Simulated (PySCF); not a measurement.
C5H6O2.
Numbering: `[OH:1][CH2:2][c:3]1[cH:4][cH:5][cH:6][o:7]1` (hydrogens: H8 on O1; H9, H10 on C2; H11 on C4; H12 on C5; H13 on C6)

All values: PBE0/pcSseg-1 and wB97X-D/def2-SVPD (PySCF, non-relativistic), on one gas-phase PBE0-D3(BJ)/def2-SVP geometry that isn't relaxed in the solvent. The solvent is an IEF-PCM continuum (Bondi radii, 1.10 Å for H, scaled by 1.2). The model holds no explicit solvent molecules, cavitation or dispersion.

Gas phase at PBE0/pcSseg-1: HOMO -6.69 eV, LUMO 0.08 eV, dipole 1.63 D.

Q: What does the continuum do to the energy, the frontier levels and the dipole at PBE0/pcSseg-1 in chloroform and dichloromethane?

A: 
```
        solvent      ε  E(solvent) − E(gas) (kJ/mol)  polarisation term (kJ/mol)  distortion of the solute (kJ/mol)  HOMO (eV)  LUMO (eV)  dipole (D)
     chloroform  4.711                        -18.43                      -19.60                               1.17      -6.66       0.12        1.87
dichloromethane   8.93                        -22.10                      -23.81                               1.71      -6.66       0.11        1.91
```

Polarisation term: ½ Σ q·V over the induced surface charges. Distortion: the rise of the solute's own energy as its density leaves the gas-phase optimum. From chloroform to dichloromethane the lowering changes by a factor 1.20, Onsager's factor (ε − 1)/(2ε + 1) by 1.18 and ε itself by 1.9.

Q: Which radius a makes the point-dipole formula ΔE = −[(ε − 1)/(2ε + 1)]·μ²/a³ give the value in dichloromethane, with the gas-phase dipole?

A: μ = 0.643 au and |ΔE| = 0.00842 Eh give a = 1.45 Å; the farthest nucleus lies 3.08 Å from the centroid of the nuclei, so such a sphere wouldn't even hold the nuclei. The formula assumes a rigid point dipole at the centre of a sphere.

Q: Which Hirshfeld charges (PBE0/pcSseg-1) respond most in chloroform (means over atoms taken as equivalent)?

A: 
```tsv
atoms	environment	gas (e)	solvent (e)	change
O1	alcohol oxygen	-0.233	-0.248	-0.015
H8	hydroxyl hydrogen	+0.159	+0.166	+0.007
H13	aromatic hydrogen	+0.064	+0.071	+0.007
H11	aromatic hydrogen	+0.058	+0.063	+0.005
H12	aromatic hydrogen	+0.058	+0.063	+0.005
H9/H10	methylene hydrogen	+0.046	+0.050	+0.004
C5	aromatic CH carbon	-0.090	-0.094	-0.004
C4	aromatic CH carbon	-0.089	-0.093	-0.004
C3	substituted aromatic carbon	+0.048	+0.045	-0.003
O7	furan-type oxygen	-0.068	-0.071	-0.003
C6	aromatic CH next to a ring oxygen	+0.003	+0.002	-0.001
C2	carbinol carbon (C–OH)	-0.004	-0.005	-0.001
```

Q: How do the nuclear quadrupole coupling constants eQVzz/h respond in chloroform?

A: 
```csv
nucleus,Q (barn),gas (MHz),solvent (MHz),η gas,η solvent
17O at O1,-0.0256,12.21,11.92,0.87,0.88
17O at O7,-0.0256,-8.58,-8.53,0.05,0.04
```

Gas phase at wB97X-D/def2-SVPD: HOMO -8.53 eV, LUMO 1.70 eV, dipole 1.70 D.

Q: What does the continuum do to the energy, the frontier levels and the dipole at wB97X-D/def2-SVPD in chloroform and dichloromethane?

A: 
| solvent | ε | E(solvent) − E(gas) (kJ/mol) | polarisation term (kJ/mol) | distortion of the solute (kJ/mol) | HOMO (eV) | LUMO (eV) | dipole (D) |
| --- | --- | --- | --- | --- | --- | --- | --- |
| chloroform | 4.711 | -18.34 | -19.86 | 1.52 | -8.49 | 1.75 | 2.00 |
| dichloromethane | 8.93 | -22.06 | -24.29 | 2.23 | -8.49 | 1.75 | 2.06 |

Q: How does the static polarisability (wB97X-D/def2-SVPD, frozen core, with the continuum's full static response) change?

A: 
```
         medium  isotropic (au)  principal values (au)  ⟨r²⟩ of the electrons (bohr²)
            gas            64.7       47.7, 66.4, 80.0                          725.9
     chloroform            79.6       58.8, 83.3, 96.8                          725.6
dichloromethane            83.1      61.9, 87.2, 100.1                          725.5
```

The isotropic value in dichloromethane is 1.28 times the gas-phase one; no cavity-field correction is applied. ⟨r²⟩ is taken about the centre of nuclear charge.

The values belong to the conformer `[OH:1][CH2:2][c:3]1[cH:4][cH:5][cH:6][o:7]1`: O1–C2–C3–C4 -115°, H–O1–C2–C3 -55°.

Note: wB97X-D ran without an empirical dispersion term, which enters the total energy and its gradient alone.

Wall times with 13 atoms in the input: PBE0/pcSseg-1 NMR shielding (3 runs), 10 to 41 s each; TDDFT wB97X-D/def2-SVPD (3 runs), 45 to 62 s each. They ran on one thread (processor not recorded). Each time covers all that its run computed.
